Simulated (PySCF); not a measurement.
## Relativistic effects on the NMR shieldings of SMILES [CH3][Pt+]1234(<-[PH3])<-[cH]5[cH]->1[cH]->2[cH-]->3[cH]->45, C₆H₁₁PPt

Cartesian coordinates in Å; atom numbers follow the order of the lines, from 1:
```xyz
19

Pt   -0.082    0.126   -0.319
C    -0.891    0.333    1.942
C     0.258    1.141    1.751
C     1.334    0.260    1.431
C     0.871   -1.102    1.615
C    -0.486   -1.052    1.926
H    -1.889    0.698    2.182
H     0.304    2.228    1.784
H     2.369    0.557    1.259
H     1.476   -1.998    1.484
H    -1.148   -1.906    2.068
C     1.293    0.041   -1.852
H     1.137    0.840   -2.594
H     1.258   -0.931   -2.372
H     2.299    0.167   -1.425
P    -1.669    0.143   -1.834
H    -2.658    1.167   -1.816
H    -2.558   -0.964   -1.951
H    -1.281    0.245   -3.196
```

Calculated values (PySCF 2.14.0): GIAO shieldings, PBE0/pcSseg-1 (x2c-TZVPall-2c with s functions decontracted on Pt, pcSseg-1 with s functions decontracted on P), isolated molecule, Gaussian nuclear model, structure from PBE0-D3(BJ)/def2-SVP.

Equivalent atoms are averaged.

Isotropic shieldings, spin-free X2C:
```csv
atoms,σ (ppm)
Pt1,4668
P16,441.3
C2/C3/C4/C5/C6,85.2
C12,191.4
H7/H8/H9/H10/H11,25.56
H13/H14/H15,30.94
H17/H18/H19,26.73
```

**Question.** Give the shieldings of the two-component calculation and the changes.

**Answer.** 
```tsv
atoms	place against the nearest atom past Zn	spin change	σ, full (ppm)
Pt1	itself	+4113	8781
P16	bonded	+96.7	538.0
C2/C3/C4/C5/C6	bonded	-0.2	85.1
C12	bonded	+39.4	230.8
H7/H8/H9/H10/H11	2 bonds away	-0.14	25.42
H13/H14/H15	2 bonds away	-0.75	30.19
H17/H18/H19	2 bonds away	+0.22	26.95
```

Spin change: spin–orbit X2C less spin-free X2C; at a heavy nucleus it also holds the spin-dependent field terms, which shield all compounds of the element alike (a few ppm at F already). Among H and C the largest spin change is at C12 (bonded): shielded by 39.4 ppm, so its chemical shift falls against a spin-free estimate.

**Question.** How much does spin–orbit coupling lower the total energy, and what happens to the HOMO–LUMO gap?

**Answer.** With screened-nuclear spin–orbit coupling the energy falls by 468.2 eV, nearly all of it in the cores of the heavy atoms; the gap goes from 4.53 to 4.48 eV.

Of two timed runs behind this (inputs of 19 atoms), the shorter needed 3.9 min of wall time and the longer 16 min, on one thread of Arm Neoverse V1. The hosts were shared with other jobs, which can slow a run.
